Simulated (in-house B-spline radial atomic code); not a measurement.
Inner levels of moscovium as electrons are removed. A shift is the extra binding of the orbital against the neutral atom ([Rn] 5f14 6d10 7s2 7p1/2(2) 7p3/2(1)). The density at the nucleus is averaged over the nuclear charge. Computed with a radial B-spline atomic code at the basis-set limit: Dirac-Hartree-Fock, jj configuration that fills j = l - 1/2 first, finite nuclei.

For ions that NIST doesn't list, the configuration is carried over from the isoelectronic series.

A number in brackets counts the electrons of a j subshell.

```
  ion                         configuration  shift of 5p1/2 (eV)  shift of 3p1/2 (eV)  shift of 5s1/2 (eV)  radius of 5p1/2 (bohr)  radius of 3p1/2 (bohr)  radius of 5s1/2 (bohr)  Σ<r²> (bohr²)  change of density at nucleus (bohr⁻³)
Mc47+                             [Xe] 4f14              1550.61              1784.09              1561.01                 0.40851                0.093512                 0.40714         4.0985                                  876.6
Mc48+  [Kr] 4d10 4f14 5s2 5p1/2(2) 5p3/2(3)                    ?                    ?                    ?                       ?                       ?                       ?              ?                                      ?
Mc49+  [Kr] 4d10 4f14 5s2 5p1/2(2) 5p3/2(2)              1653.37              1914.76              1658.35                 0.40565                0.093484                 0.40422         3.5726                                 9023.7
Mc50+  [Kr] 4d10 4f14 5s2 5p1/2(2) 5p3/2(1)              1705.23              1980.92              1707.46                 0.40424                0.093469                 0.40277          3.316                                13190.3
Mc51+           [Kr] 4d10 4f14 5s2 5p1/2(2)                    ?                    ?                    ?                       ?                       ?                       ?              ?                                      ?
Mc52+           [Kr] 4d10 4f14 5s2 5p1/2(1)              1816.58              2121.45               1809.2                 0.40095                 0.09345                 0.39999         2.8685                                  959.4
```

(1) Fill in the row of Mc48+.

(2) Fill in the row of Mc51+.

## Answers

(1) shift of 5p1/2 (eV): 1601.83; shift of 3p1/2 (eV): 1849.14; shift of 5s1/2 (eV): 1609.54; radius of 5p1/2 (bohr): 0.40708; radius of 3p1/2 (bohr): 0.093498; radius of 5s1/2 (bohr): 0.40568; Σ<r²> (bohr²): 3.8335; change of density at nucleus (bohr⁻³): 4919.1.

(2) shift of 5p1/2 (eV): 1757.41; shift of 3p1/2 (eV): 2047.65; shift of 5s1/2 (eV): 1756.85; radius of 5p1/2 (bohr): 0.40283; radius of 3p1/2 (bohr): 0.093454; radius of 5s1/2 (bohr): 0.40132; Σ<r²> (bohr²): 3.0633; change of density at nucleus (bohr⁻³): 17421.1.

Timing: 7 timed runs behind this took 0.57 to 1.8 s of wall time each (median 0.7 s), on one thread (processor not recorded).
